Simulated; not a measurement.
Values are calculated unless marked as measured or tabulated.
The mean radii <r> (bohr) of the occupied orbitals of an atom or ion are listed with their occupations. Code: a radial shooting solver on a logarithmic mesh with Libxc functionals. Model: scalar-relativistic Kohn-Sham, PBE, spin-unpolarised, spherical densities, finite nucleus; Fermi nuclear charge, rms radius of each element as measured or else 0.836 A^(1/3) + 0.57 fm.

| orbital | occ. | <r> |
|---|---|---|
| 1s | 2 | 0.01323 |
| 2s | 2 | 0.05549 |
| 2p | 6 | 0.05199 |
| 3s | 2 | 0.1432 |
| 3p | 6 | 0.1479 |
| 3d | 10 | 0.1347 |
| 4s | 2 | 0.3094 |
| 4p | 6 | 0.3340 |
| 4d | 10 | 0.3462 |
| 4f | 14 | 0.3404 |
| 5s | 2 | 0.6394 |
| 5p | 6 | 0.7204 |
| 5d | 10 | 0.8413 |
| 6s | 2 | 1.400 |
| 6p | 6 | 1.711 |
| 5f | 5 | 1.292 |

Name the element and its charge.

Answer. Z = 94, plutonium, charge +3: Pu3+ in [Rn] 5f5. The 1s radius gives Z: for a bare nucleus <r> = (2 gamma + 1)/(2Z) with gamma = sqrt(1 - (Z/c)^2), 0.01306 bohr for Z = 94, and screening makes it slightly larger (0.01323 here). The occupations add up to 91, and the charge is Z minus that.

Time and hardware: the calculation behind this needed 0.25 s of wall time on one thread (processor not recorded).
